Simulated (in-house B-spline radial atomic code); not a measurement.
Radial electron density of Pu, [Rn] 5f6 7s2. Computed with a radial B-spline atomic code at the basis-set limit: scalar-relativistic (X2C) AM05, spin-polarised, spherical fractional occupations, Fermi nucleus of rms radius 5.8948 fm.

One-electron X2C: radii and densities carry no picture-change correction, so inner-shell <1/r> comes out high (for 1s by about 2 % at Z = 33, 5 % at 54, 10 % at 75, 30 % at 118) and <r> low.

Columns: r (bohr), 4πr²n(r) (electrons per bohr), bar.

```
0.000213    7.212 ##
 0.00027    9.673 ##
0.000342    12.84 ###
0.000434    16.93 ####
 0.00055    22.14 #####
0.000698    28.78 #######
0.000885    37.05 #########
 0.00112    47.14 ###########
 0.00142    59.38 ##############
  0.0018    73.65 #################
 0.00229    89.92 #####################
  0.0029    106.8 #########################
 0.00368    123.3 #############################
 0.00466    136.9 ################################
 0.00591    145.5 ##################################
  0.0075    146.6 ###################################
 0.00951    139.9 #################################
  0.0121    128.4 ##############################
  0.0153    119.7 ############################
  0.0194    122.9 #############################
  0.0246    142.6 ##################################
  0.0312    170.6 ########################################
  0.0395      186 ############################################
  0.0501    174.4 #########################################
  0.0636    150.4 ####################################
  0.0806    149.8 ###################################
   0.102    173.6 #########################################
    0.13      172 #########################################
   0.164    131.1 ###############################
   0.208    110.9 ##########################
   0.264    128.3 ##############################
   0.335    115.9 ###########################
   0.425    69.48 ################
   0.539     45.1 ###########
   0.683    40.48 ##########
   0.866    30.04 #######
     1.1    18.74 ####
    1.39    12.67 ###
    1.77     7.88 ##
    2.24    3.891 #
    2.84      1.7 
     3.6   0.9011 
    4.57    0.522 
    5.79   0.2319 
    7.34  0.06602 
    9.31  0.01102 
    11.8 0.0009935 
      15 4.065e-05
```

On this grid the curve has 4 maxima, near 0.0075, 0.0395, 0.102, 0.264 bohr.

The 7s up radial function P(r) = rR(r), positive near the nucleus:

| r (bohr) | P |
| --- | --- |
| 0.000213 | 0.01292 |
| 0.000342 | 0.01721 |
| 0.00055 | 0.02253 |
| 0.000885 | 0.02899 |
| 0.00142 | 0.03631 |
| 0.00229 | 0.04373 |
| 0.00368 | 0.04886 |
| 0.00591 | 0.04731 |
| 0.00951 | 0.03223 |
| 0.0153 | -0.001949 |
| 0.0246 | -0.04655 |
| 0.0395 | -0.06027 |
| 0.0636 | 0.007834 |
| 0.102 | 0.08662 |
| 0.164 | -0.0157 |
| 0.264 | -0.1115 |
| 0.425 | 0.1205 |
| 0.683 | 0.0538 |
| 1.1 | -0.2652 |
| 1.77 | 0.05287 |
| 2.84 | 0.5188 |
| 4.57 | 0.4771 |
| 7.34 | 0.1664 |
| 11.8 | 0.01882 |

Time and hardware: the run behind this took 0.35 s (wall time) on one thread (processor not recorded).
